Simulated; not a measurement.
The numbers below are computed, except where a source is named.
Species: U+. Configuration: [Rn] 5f3 7s2. Code: a radial shooting solver on a logarithmic mesh with Libxc functionals. Model: Dirac Kohn-Sham, PBE, spin-unpolarised, spherical densities, finite nucleus; open shells are shared between the two j in proportion to 2j + 1; Fermi nuclear charge, rms radius 5.8571 fm.

X-ray form factor f0, the Fourier transform of the density (f0(0) = 91):

sin(theta)/lambda (1/angstrom),f0 (electrons)
0.05,89.536
0.1,85.935
0.15,81.539
0.2,77.071
0.25,72.747
0.3,68.661
0.4,61.423
0.5,55.387
0.6,50.247
0.8,41.870
1,35.453
1.25,29.258
1.5,24.358
2,17.732

The calculation behind this took 0.19 s (wall time) on one thread (processor not recorded).
